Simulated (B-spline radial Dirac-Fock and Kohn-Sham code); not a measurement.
Method: Dirac-Fock (average of configuration) total-energy differences with a finite nucleus, the Breit interaction including its frequency dependence, and self-energy and vacuum-polarisation corrections. Computed with a radial atomic solver. Free atoms and ions in their tabulated ground configurations, energies from the vacuum level.

**Question.** Order these levels by binding energy, lowest first.
A. Rb³⁺ 2p1/2
B. Ac²⁺ 4s
C. Md⁺ 4p3/2
D. Cs⁺ 3p1/2
E. Os⁴⁺ 3d3/2
F. Eu²⁺ 3s

**Answer.** D (1081.8 eV), B (1298.7 eV), C (1439.9 eV), F (1824.1 eV), A (1910.2 eV), E (2092.5 eV).

**Question.** Order these levels by binding energy, lowest first.
A. Be³⁺ 1s
B. Es⁶⁺ 6p1/2
C. U⁵⁺ 6s
D. Mn³⁺ 3p1/2
E. Bh⁷⁺ 5f5/2
F. Pt³⁺ 4f7/2

**Answer.** D (102.4 eV), C (108.3 eV), F (115.9 eV), B (118.1 eV), E (133.7 eV), A (217.7 eV).

**Question.** Order these levels by binding energy, lowest first.
A. Cf⁺ 5s
B. Ce³⁺ 4p1/2
C. Np²⁺ 5p3/2
D. Ac⁴⁺ 4f7/2
E. Rh⁵⁺ 3d5/2
F. I⁴⁺ 4s

**Answer.** C (231.5 eV), F (252.1 eV), B (271.8 eV), D (352.6 eV), E (395.2 eV), A (433.0 eV).
